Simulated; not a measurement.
Reactions of `[AlH2][SiH2][SiH]1C[SiH2]1`.

Isolated molecules relaxed with PBE0-D4/def2-TZVP; ΔE leaves out vibrations. CCSD(T)/CBS adds triple-zeta CCSD(T) − MP2 to the extrapolated MP2 energy (def2 sets, frozen cores). This one scheme is used for every species. DFT in def2-TZVPP. Elements past krypton have def2 core potentials. For Te outer-core shells are correlated without core-valence functions, which leaves a few kJ/mol of doubt a bond. Each species was taken in one conformer, which may not be the lowest. Close contacts that the SMILES don't draw, and that count in the energies: H···Al 1.99 Å in `[AlH2][SiH2][SiH]1C[SiH2]1`; Al···Te 2.86 Å in `O=C[Te][SiH2][AlH2]`.

| reaction | ωB97M-V (eV) |
| --- | --- |
| `[AlH2][SiH2][SiH]1C[SiH2]1` + `BO` → `OB[SiH]1C[SiH2]1` + `[AlH2][SiH3]` | 0.48 |
| `[AlH2][SiH2][SiH]1C[SiH2]1` + `O=C[TeH]` → `O=C[Te][SiH2][AlH2]` + `C1[SiH2][SiH2]1` | -0.49 |
| `[AlH2][SiH2][SiH]1C[SiH2]1` + H₂O → `O[SiH2][AlH2]` + `C1[SiH2][SiH2]1` | -0.36 |
| `[AlH2][SiH2][SiH]1C[SiH2]1` + `C#C` → `C#C[SiH2][AlH2]` + `C1[SiH2][SiH2]1` | 0.05 |
| `[AlH2][SiH2][SiH]1C[SiH2]1` + CH₃OH → `CO[SiH2][AlH2]` + `C1[SiH2][SiH2]1` | -0.41 |

(1) Give the CCSD(T)/CBS values in the same order. (An estimate is asked.)

Largest T1 diagnostic: 0.016, for `O=C[TeH]`.

Answers

(1) The program gave: 0.48, -0.53, -0.29, 0.07, -0.36 eV.

Wall times of runs on species here (3 to 14 atoms): PBE0-D4/def2-TZVPP single point (13 runs), 0.2 to 6.5 s each; PBE0-D4/def2-TZVP vibrational analysis (11 runs), 0.8 s to 4.1 min each. They ran on 2 to 4 threads of various AMD EPYC, Arm Neoverse and Intel Xeon processors (where recorded). Some hosts were shared with other jobs. The program was a development build.
